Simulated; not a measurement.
Problem. Excited configurations of the actinium ion Ac37+: one electron is placed in a higher orbital outside [Kr] 4d10 4f5. The ground configuration is [Kr] 4d10 4f6. Calculated with a radial shooting solver on a logarithmic mesh with Libxc functionals: scalar-relativistic Kohn-Sham, PBE, spin-unpolarised, spherical densities, finite nucleus; Fermi nuclear charge, rms radius 5.6697 fm. Excitation = E - E(ground); binding = E(ion) - E, where the ion is the core of charge +38; n* = 38/sqrt(2 binding) in atomic units. These energies are relativistic, and a one-electron ion of charge +38 with no core already has n* below n in this formula (scalar-relativistic equation, point nucleus: 5s 4.967, 5f 4.995, 6s 5.966, 6p 5.979, 6d 5.989, 6f 5.994, 7s 6.965, 7p 6.978, 7f 6.993). The quantum defect is therefore taken as that value minus n*, so that it holds no relativistic shift of the bare ion.

| outer orbital | excitation (eV) | binding (eV) | n* | quantum defect | eigenvalue (eV) | <r> (bohr) |
|---|---|---|---|---|---|---|
| 5s | 264.50 | 1333.9 | 3.838 | 1.129 | -1315.4 | 0.5921 |
| 5f | 657.73 | 940.72 | 4.570 | 0.425 | -923.86 | 0.6705 |
| 6s | 764.56 | 833.89 | 4.854 | 1.112 | -823.75 | 0.9387 |
| 6p | 827.83 | 770.62 | 5.049 | 0.930 | -761.32 | 0.9916 |
| 6f | 966.84 | 631.61 | 5.577 | 0.417 | -622.75 | 1.076 |
| 7s | 1025.3 | 573.11 | 5.855 | 1.110 | -566.24 | 1.361 |
| 7p | 1062.1 | 536.30 | 6.053 | 0.926 | -529.77 | 1.429 |
| 7f | 1144.2 | 454.27 | 6.576 | 0.417 | -448.16 | 1.554 |

Estimate the row for 6d.

Solution. excitation (eV) 897.78; binding (eV) 700.67; n* 5.295; quantum defect 0.694; eigenvalue (eV) -691.76; <r> (bohr) 1.041. The Delta-SCF ionisation energy is 1598.5 eV (NIST Atomic Spectra Database: 1610 eV, theoretical). Self-interaction in the functional shifts the binding energies and quantum defects, so they are the method's values and not measured ones. Spin polarisation and multiplet splitting are left out, so open shells lie too high by an amount that depends on their filling. Spin-orbit splitting is averaged out at the scalar-relativistic level.

Beside tabulated values, note that spin-unpolarised runs miss the spin-polarisation part of the exchange energy of open shells, and scalar-relativistic runs lack spin-orbit coupling.

Cost: 11 timed runs behind this needed 0.1 to 0.12 s of wall time each (median 0.11 s), on one thread (processor not recorded).
